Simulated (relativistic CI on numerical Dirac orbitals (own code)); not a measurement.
Calculated at this level of theory: Dirac-Coulomb-Breit CI, KLI orbitals optimised for each configuration, model QED (radiative potential, 1s self-energy scaled to tabulated hydrogen-like ionisation energies), unscaled Slater integrals (own radial code, finite nucleus).

Configurations in the expansion (outside the closed core [Ne]): 3s2.3p6, 3s2.3p5.3d, 3s.3p6.3d, 3s2.3p5.4s, 3s2.3p5.4p, 3s2.3p5.4d, 3s2.3p5.4f, 3s.3p6.4s, 3s.3p6.4p, 3p6.3d.4p, 3s.3p6.4d, 3s2.3p5.5s, 3s.3p6.4f, 3s2.3p5.5p, 3s2.3p5.5d, 3s2.3p5.5f, 3s2.3p5.5g, 3s2.3p5.6s, 3s.3p6.5s, 3s2.3p5.6p, 3s2.3p5.6d, 3s.3p6.5p, 3p6.3d2, 3p5.3d3, 3p5.3d2.4s, 3p5.3d2.4p, 3p5.3d2.4d, 3p5.3d2.4f, 3p6.3d.4s, 3p5.3d.4s2, 3p5.3d.4s.4p, 3p5.3d.4s.4d, 3p5.3d.4s.4f. Double excitations out of closed p, d and f shells are left out; levels of such configurations are missing from the list, as are those of other unlisted configurations, and high levels can miss mixing partners. These lack a partner that the ground configuration has and come out too high: 3s2.3p5.5s, 3s2.3p5.5p, 3s2.3p5.5d, 3s2.3p5.5f, 3s2.3p5.5g.

At this charge energies of transitions that change n are usually good to better than 1 %, and those within a shell (Δn = 0) to a few per cent.

Outline of the computed level scheme of Sg LXXXIX. Lowest level of each configuration: 3s2.3p6 1S_0 at 0.00 eV; 3s2.3p5.3d 3P°_0 at 382.94 eV; 3s.3p6.3d 3D_1 at 2936.77 eV; 3s2.3p5.4s 3P°_2 at 5189.61 eV; 3s2.3p5.4p 3P_1 at 5341.21 eV; 3p6.3d2 3F_2 at 5899.77 eV; 3p5.3d3 3D°_2 at 6288.97 eV; 3s2.3p5.4d 3P°_0 at 6353.79 eV; 3s2.3p5.4f 3D_1 at 6663.11 eV.

Some strong electric-dipole decays among the lowest 45 levels: 3s2.3p5.4d 1P°_1 → 3s2.3p6 1S_0 (1.0e+15 s⁻¹); 3s2.3p5.4f 3G_4 → 3s2.3p5.3d 3F°_3 (9.9e+14 s⁻¹); 3s2.3p5.4f 3D_1 → 3s2.3p5.3d 3P°_0 (5.1e+14 s⁻¹); 3s2.3p5.4f 3D_1 → 3s2.3p5.3d 3P°_1 (4.8e+14 s⁻¹); 3s2.3p5.4s 1P°_1 → 3s2.3p6 1S_0 (2.2e+14 s⁻¹); 3s.3p6.3d 3D_2 → 3s2.3p5.3d 3F°_3 (1.1e+14 s⁻¹); 3s2.3p5.4d 3P°_1 → 3s2.3p6 1S_0 (9.8e+13 s⁻¹); 3s.3p6.3d 3D_3 → 3s2.3p5.3d 3F°_4 (9.8e+13 s⁻¹).

LS names give the leading component of a level, which can be under half, so a name can repeat, a term be missing and a line seem to break the LS rules.

Time and hardware: the run behind this took 3.8 s of wall time on one thread of Arm Neoverse V2. The host was shared with other jobs.
